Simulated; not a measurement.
The structure below was handed to an optimiser as a first guess. O3Si3, start arrangement: ladder, atoms in the order Si-O-Si-O-Si-O.

```xyz
6

Si    -0.8636    -1.7272     0.0000
O      0.8636    -1.7272     0.0000
Si     0.8636     0.0000     0.0000
O     -0.8636     0.0000     0.0000
Si    -0.8636     1.7272     0.0000
O      0.8636     1.7272     0.0000
```
Charge 0, spin multiplicity 1.

The numbers are results of PBE-D3(BJ)/def2-TZVP, restricted, not measurements.

After 11 energy evaluations the energy has fallen by 85.7 kcal/mol and the atoms rearrange to a network that is planar, 6 bonds (3 O with 2 neighbours, 3 Si with 2 neighbours). Against the start: No longer counted as bonds: Si3–O4 (1.73 → 3.34 Å). The end point (D3h): minimum.

Final geometry:
```xyz
6

Si    -0.9070    -1.5709     0.0000
O      0.7617    -1.3193     0.0000
Si     1.8140     0.0000     0.0000
O     -1.5234     0.0000     0.0000
Si    -0.9070     1.5709     0.0000
O      0.7617     1.3193     0.0000
```

The multiplicity was held at 1; other spin states were not compared, and one may lie lower. Bonds are judged by distance (1.2 times the sum of covalent radii, 1.32 for bridging hydrogen, 1.5 where pieces are held stiffly; atoms across a flat four-ring of two O, N, S or halogen bridges, and doubly bridged s-block atoms, are not joined).
